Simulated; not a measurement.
Harmonic frequencies (cm⁻¹) at PBE0-D4/def2-TZVP from the program: 90, 151, 181, 210, 322, 350, 497, 503, 786, 970, 1041, 1177, 1195, 1370, 1487, 1496, 1503, 2738, 3044, 3117, 3159.

Each molecule was computed in one conformer, which needn't be the lowest.

Problem. Which molecule is it?
A. `CB(C#N)C#N`
B. `NB(N)S`
C. `[SiH3]OB(S)Cl`
D. `COB(S)Br`

Solution. D.

Wall times of runs on species here: PBE0-D4/def2-TZVP vibrational analysis (4 runs), 2 to 3.6 min each. They ran on 2 to 4 threads of Arm Neoverse V1 (where recorded). Some shared hosts; development build.
